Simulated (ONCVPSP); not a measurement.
# Which change was made? (Np, ONCV)

neptunium (Np), optimised norm-conserving Vanderbilt (ONCV), made with ONCVPSP 4.0.1 (PBE, scalar-relativistic). Core [Xe] 4f14 5d10, reference 5f4 6s2 6p6 6d1 7s1.75 7p0.25. Waves: 6s+7s: rc 2.35 bohr, ncon 3, nbas 8, qcut 6.5 1/bohr, 2 projectors; 6p+7p: rc 2.90 bohr, ncon 3, nbas 6, qcut 4.7 1/bohr, 2 projectors; 6d: rc 4.00 bohr, ncon 4, nbas 9, qcut 4.7 1/bohr, 2 projectors, debl 1.6 Ha; 5f: rc 1.95 bohr, ncon 4, nbas 9, qcut 7.5 1/bohr, 2 projectors, debl 2.6 Ha. Local part: polynomial inside 1.25 bohr (lpopt 5, dvloc0 0 Ha). Core correction: Teter function, fcfact 2.75, rcfact 1.5.

Cutoffs, loose and tight: the cutoffs (Ha) at which the residual kinetic energy of the hardest occupied pseudo-wave falls to 1 and 0.1 mHa per electron. They do not see the model core or the augmentation charge, which bear on the density cutoff. Test errors are all-electron minus pseudo excitation energies from the reference, over the configurations 5f4 6s2 6p6 6d1 7s2 7p0; 5f4 6s2 6p6 6d1 7s1 7p0; 5f4 6s2 6p6 6d1 7s0 7p0; 5f5 6s2 6p6 6d0 7s2 7p0; variants that change the core or the reference have their own tests. The largest error is taken over the tests solved by every variant that gives reliable tests at all, those not shown here included: 5f4 6s2 6p6 6d1 7s0 7p0; 5f4 6s2 6p6 6d1 7s1 7p0; 5f4 6s2 6p6 6d1 7s2 7p0.

The base gives: outcome: generated; cutoff, loose: 26 Ha; cutoff, tight: 49 Ha; bound ghosts: s, p; GHOST(+) flags above zero: d; largest test error (meV): -11.

Problem. After one change the result is: outcome: generated; cutoff, loose: 24 Ha; cutoff, tight: 26 Ha; bound ghosts: s; GHOST(+) flags above zero: p, d; largest test error (meV): -14. Which change was it?
A. all radii but the core radius scaled by about 1.32 (s 3.10, p 3.82, d 5.28, f 2.58 bohr); local potential polynomial inside 1.64 bohr (lpopt 5, dvloc0 0 Ha)
B. all radii but the core radius scaled by about 0.88 (s 2.06, p 2.54, d 3.50, f 1.70 bohr); local potential polynomial inside 1.10 bohr (lpopt 5, dvloc0 0 Ha)
C. all radii but the core radius scaled by about 1.11 (s 2.62, p 3.22, d 4.44, f 2.16 bohr); local potential polynomial inside 1.40 bohr (lpopt 5, dvloc0 0 Ha)

Solution. C. The others give: all radii but the core radius scaled by about 0.88 (s 2.06, p 2.54, d 3.50, f 1.70 bohr); local potential polynomial inside 1.10 bohr (lpopt 5, dvloc0 0 Ha) → outcome: failed: ERROR pspot: first pseudo wave function has node, program will stop | all radii but the core radius scaled by about 1.32 (s 3.10, p 3.82, d 5.28, f 2.58 bohr); local potential polynomial inside 1.64 bohr (lpopt 5, dvloc0 0 Ha) → outcome: generated; cutoff, loose: 21 Ha; cutoff, tight: 23 Ha; bound ghosts: none; GHOST(+) flags above zero: s, d; largest test error (meV): -22.

Run times: 4 timed runs behind this (1 unconverged or failed) lasted 0.25 to 6.5 s of wall time each, on one thread (processor not recorded).
